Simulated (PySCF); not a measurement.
A species of formula C6H5NO has this rotational fingerprint, computed with PBE0/pcSseg-1 in PySCF (dipole) on a GFN2-xTB geometry, gas phase:

```
Rotational constants : A = 5500, B = 1595, C = 1236 MHz
Dipole components    : |μa| = 1.61 D, |μb| = 0.51 D, |μc| = 0.00 D
Inertial defect      : 0.00 u·Å²
κ                    : -0.83
```

**Question.** Which candidate fits, each taken in the one conformer that was computed?
A. `[CH2:1]=[C:2]([C:3]#[N:4])[C:5]([CH3:6])=[C:7]=[O:8]` with C1–C2–C5–C6 0°
B. `[O:1]=[CH:2][c:3]1[cH:4][cH:5][cH:6][n:7][cH:8]1` with O1–C2–C3–C4 0°
C. `O=C(C)C#CCC#N`

**Answer.** B. It is O=Cc1cccnc1, an asymmetric top, point group Cs. The candidates at the same level (rigid rotor, commonest isotopes):

| SMILES | A (MHz) | B (MHz) | C (MHz) | μa (D) | μb (D) | μc (D) | Δ (u·Å²) | point group | rotor |
| --- | --- | --- | --- | --- | --- | --- | --- | --- | --- |
| O=Cc1cccnc1 | 5500 | 1595 | 1236 | 1.61 | 0.51 | 0.00 | 0.00 | Cs | asymmetric top |
| CC(=O)C#CCC#N | 5367 | 875.4 | 759.8 | 0.53 | 1.00 | 0.00 | -6.32 | Cs | near-prolate asymmetric top |
| C=C(C#N)C(C)=C=O | 2536 | 2086 | 1153 | 2.15 | 4.41 | 0.00 | -3.17 | Cs | asymmetric top |

`C=C(C#N)C(C)=C=O` has A 54 % too low; `CC(=O)C#CCC#N` has B 45 % too low. In the right answer the mirror of this Cs structure is the ab plane, so μc vanishes by symmetry. No structure here is proved a minimum.

Cost: 3 timed runs behind this (PBE0/pcSseg-1 NMR shielding; inputs of 13 atoms) needed 12 to 28 s of wall time each, on one thread of AMD EPYC 9R45 or Intel Xeon Platinum 8488C (where recorded). Some hosts were shared with other jobs, which can slow a run.
